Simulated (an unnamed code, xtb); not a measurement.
## Isomers of CH5FGeO2 in order of energy

4 gas-phase structures of CH5FGeO2, found in a search over its isomers (lower ones may exist). Each was relaxed with GFN2-xTB; where two conformers were screened, the lower at r2SCAN-D4/def2-SVP is listed:

A. `C[O][Ge@H]([OH])[F]`, a singlet
B. `OC[O][GeH2][F]`, a singlet
C. `[CH3][Ge]([OH])([OH])[F]`, a singlet
D. `O[CH2][Ge@H]([OH])[F]`, a singlet

Question: Make a reasoned guess at their ranking by r2SCAN-D4/def2-SVP single-point energy.

Answer: Calculated order at r2SCAN-D4/def2-SVP: C (0.0), A (92.5), D (152.2), B (163.0) kJ/mol.

Energies above the lowest of each column, in kJ/mol; the last columns are at PBE0-D3(BJ)/def2-SVP geometries and were run for some of them only (a dash: not run or not comparable):

```json
{"structure": "C", "GFN2-xTB": "0.0", "HF/STO-3G": "0.0", "r2SCAN-D4/def2-SVP": "0.0", "PBE0-D3(BJ)/def2-SVP": "0.0", "CCSD(T)/def2-SVP + ΔMP2/def2-TZVPP": "0.0"}
{"structure": "A", "GFN2-xTB": "38.0", "HF/STO-3G": "44.1", "r2SCAN-D4/def2-SVP": "92.5", "PBE0-D3(BJ)/def2-SVP": "90.4", "CCSD(T)/def2-SVP + ΔMP2/def2-TZVPP": "105.5"}
{"structure": "D", "GFN2-xTB": "110.9", "HF/STO-3G": "133.2", "r2SCAN-D4/def2-SVP": "152.2", "PBE0-D3(BJ)/def2-SVP": "–", "CCSD(T)/def2-SVP + ΔMP2/def2-TZVPP": "–"}
{"structure": "B", "GFN2-xTB": "93.8", "HF/STO-3G": "82.3", "r2SCAN-D4/def2-SVP": "163.0", "PBE0-D3(BJ)/def2-SVP": "–", "CCSD(T)/def2-SVP + ΔMP2/def2-TZVPP": "–"}
```

Every level run on C puts it lowest or level with the lowest. Some further structures that were screened fall inside this span and aren't listed. Flexible structures stand in one conformer each, not always the lowest. Frequencies (PBE0-D3(BJ)/def2-SVP) were run for A, C alone. The ΔMP2 step shifts differences by up to 19.7 kJ/mol, which makes them less sure. ΔMP2 is the change of the MP2 energy from the smaller to the larger basis.

Over these structures GFN2-xTB departs from r2SCAN-D4/def2-SVP by 20.6 kJ/mol on average once a common shift is removed. The r2SCAN-D4/def2-SVP energy: about 8.1 s on a shared host (unnamed code).

Hardware for the timed runs behind this: 2 threads of Intel Xeon at 2.5 GHz (Skylake/Cascade Lake). The machines were shared, and the unnamed code was a development build.
